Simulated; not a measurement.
`CS[SiH2][SiH2]N`. Charge 0, multiplicity 1.

```xyz
14

C     0.990   -1.589   -1.166
S    -0.170   -0.449   -1.974
Si   -1.545   -0.140   -0.361
Si   -0.356    0.829    1.412
N     0.716    1.923    0.641
H     1.762   -1.824   -1.898
H     1.459   -1.129   -0.296
H     0.490   -2.511   -0.872
H    -2.194   -1.425    0.029
H    -2.577    0.776   -0.916
H    -1.252    1.546    2.363
H     0.307   -0.248    2.215
H     0.987    1.753   -0.315
H     1.384    2.487    1.138
```

Question: Give the diagnostics of a CCSD(T)/def2-TZVPP run (frozen core). (Best estimate.)

Answer: The calculation gave: T1 = 0.0113, largest single amplitude 0.010, largest double 0.013, (T) share of the correlation energy 3.9 %, 9 CCSD cycles. The RHF solution is stable towards an unrestricted one. T1 lies under the customary mark of 0.02 for closed shells.
